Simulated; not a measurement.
Total energies of C10H11BOs (relaxed from a model of OsCp(C5H4BH2), whose bonding it doesn't keep) from the program at PBE0-D4/def2-TZVP, gas phase (1 Eh = 27.2114 eV = 2625.5 kJ/mol). The reference geometry is relaxed at r2SCAN-D4/def2-SVP.

| state | geometry | energy (Eh) |
| --- | --- | --- |
| charge 0 singlet | reference | -502.94687 |
| charge 1 doublet | reference | -502.66670 |
| charge -1 doublet | reference | -502.90304 |
| charge 0 triplet | relaxed at r2SCAN-D4/def2-SVP | -502.84732 |
| free Os atom (quintet) | – | -90.54733 |
| free C atom (triplet) | – | -37.80537 |
| free H atom (doublet) | – | -0.50104 |
| free B atom (doublet) | – | -24.61828 |

In the def2 sets Os takes a core potential; there is no spin–orbit coupling. Single mean-field runs in def2-TZVP are fitted with def2-universal-jkfit.

(1) Work out the vertical ionisation energy to the doublet.

(2) Work out the vertical electron affinity, to the doublet.

(3) Give the fundamental gap IE − EA, the Mulliken electronegativity (IE + EA)/2 and the hardness (IE − EA)/2.

(4) Which of the charge 0 states is lowest, and how far above it are the others?

(5) What is the binding energy per atom against free atoms?

(1) E(charge 1 doublet) − E(charge 0 singlet) = -502.66670 − (-502.94687) = 0.28017 Eh = 7.62 eV. For comparison, −ε of the highest occupied level is 6.26 eV at this level, 1.36 eV less.

(2) E(charge 0 singlet) − E(charge -1 doublet) = -502.94687 − (-502.90304) = -0.04383 Eh = -1.19 eV; negative, so the extra electron isn't bound. The basis lacks diffuse functions, which makes affinities too small.

(3) From the values in Eh: IE − EA = 0.28017 − (-0.04383) = 0.32400 Eh = 8.82 eV; (IE + EA)/2 = 3.22 eV; (IE − EA)/2 = 4.41 eV. The HOMO–LUMO gap of the same run is 6.11 eV, 2.71 eV smaller than the fundamental gap.

(4) The singlet. triplet: -502.84732 − (-502.94687) = 0.09955 Eh = 261.4 kJ/mol. The triplet differs in its bonds from the reference.

(5) Atoms: 1 × (-90.54733) + 10 × (-37.80537) + 11 × (-0.50104) + 1 × (-24.61828) = -498.73075 Eh. Binding: -498.73075 − (-502.94687) = 4.21612 Eh = 114.73 eV, or 4.99 eV for each of 23 atoms (no zero-point energy, no counterpoise term).

At PBE0-D4/def2-TZVP the highest occupied level of the charge -1 doublet lies above zero (up to 2.65 eV). By energy differences it is unbound by 1.19 eV (vertical, against the charge 0 singlet, at PBE0-D4/def2-TZVP) and held by the finite basis.

Timing: 4 timed runs behind this (PBE0-D4/def2-TZVP single point; inputs of 23 atoms) needed 4.7 to 26 s of wall time each, on one NVIDIA H100 GPU, with 2 threads of AMD EPYC 7R13. Launch command: `dft run in.yaml --threads 2 --pin off --events-out ev --progress --plain --max-ram 32768MiB --backend cuda --devices 0, --max-vram 18GiB`. The hosts and some GPUs were shared, so the times are rough. The program was a development build.
